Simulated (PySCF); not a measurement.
C₂H₂N₃, doublet, geometry from GFN2-xTB; WB97X/6-31G** (PySCF).

A correct input:

PySCF was given this input:
```python
from pyscf import gto, scf, dft

mol = gto.M(
    atom='''
C     1.151031   -0.077040   -0.133525
N     0.387395   -1.129053   -0.114685
N    -0.840805   -0.586186    0.056918
C    -0.721066    0.756893    0.128450
N     0.542278    1.094981    0.008618
H    -1.662180   -1.171012    0.111750
H    -1.539677    1.433696    0.262740
''',
    basis='6-31g**',
    charge=0,
    spin=1,
    verbose=4,
)

mf = dft.UKS(mol)
mf.xc = 'wb97x'
mf.kernel()
```

It converges to -241.49206 Eh.

Edit:
```diff
 mf.xc = 'wb97x'
+mf.disp = 'd3-bj'
 mf.kernel()
```

Q: Predict the outcome of the edited job.

A: The dispersion key is misspelt. The program stops before any SCF cycle: `ValueError: Unknown dispersion version d3-bj.`.

Edit:
```diff
     atom='''
-C     1.151031   -0.077040   -0.133525
-N     0.387395   -1.129053   -0.114685
-N    -0.840805   -0.586186    0.056918
-C    -0.721066    0.756893    0.128450
-N     0.542278    1.094981    0.008618
-H    -1.662180   -1.171012    0.111750
-H    -1.539677    1.433696    0.262740
+C     1.15103063   -0.07704044   -0.13352496
+N     0.38739531   -1.12905291   -0.11468461
+N    -0.84080544   -0.58618564    0.05691775
+Cc    -0.72106642    0.75689317    0.12845024
+N     0.54227761    1.09498140    0.00861816
+H    -1.66218032   -1.17101222    0.11174962
+H    -1.53967730    1.43369588    0.26273960
 ''',
```

Q: What happens when this is run?

A: The element symbol of atom 4 was typed as Cc. The program stops before any SCF cycle: `RuntimeError: Unsupported atom symbol CC`.

Edit:
```diff
     atom='''
-C     1.151031   -0.077040   -0.133525
-N     0.387395   -1.129053   -0.114685
-N    -0.840805   -0.586186    0.056918
-C    -0.721066    0.756893    0.128450
-N     0.542278    1.094981    0.008618
-H    -1.662180   -1.171012    0.111750
-H    -1.539677    1.433696    0.262740
+C     2.17513265   -0.14558533   -0.25232561
+N     0.73207104   -2.13360078   -0.21672250
+N    -1.58889201   -1.10773032    0.10755896
+C    -1.36261805    1.43032080    0.24273577
+N     1.02475617    2.06921496    0.01628596
+H    -3.14106557   -2.21289238    0.21117618
+H    -2.90956842    2.70929256    0.49650589
 ''',
```

Q: Predict the outcome of the edited job.

A: Coordinates in bohr were typed where the program reads ångström. The run doesn't converge: `SCF not converged.`.

Edit:
```diff
     atom='''
-C     1.151031   -0.077040   -0.133525
-N     0.387395   -1.129053   -0.114685
-N    -0.840805   -0.586186    0.056918
-C    -0.721066    0.756893    0.128450
-N     0.542278    1.094981    0.008618
-H    -1.662180   -1.171012    0.111750
-H    -1.539677    1.433696    0.262740
+C     1.15103063   -0.07704044   -0.13352496
+N     0.38739531   -1.12905291   -0.11468461
+N    -0.84080544   -0.58618564    0.05691775
+C    -0.72106642    0.75689317    0.12845024
+N     0.54227761    1.09498140    0.00861816
+H    -1.66218032   -1.17101222    0.11174962
 ''',
```

Q: What happens when this is run?

A: The line of atom 7 (H) was lost. The program stops before any SCF cycle: `RuntimeError: Electron number 34 and spin 1 are not consistent`.

Edit:
```diff
     charge=0,
-    spin=1,
+    spin=3,
 )
```

Q: What does the program do after this edit?

A: The spin was typed as 3, another state of the same parity. The run ends without an error, but with the wrong result: -241.31629 Eh against -241.49206 Eh for the correct input (110.3 kcal/mol). Signs: electrons (alpha, beta) 19, 16 in place of 18, 17; <S^2> 3.80 in place of 0.76.
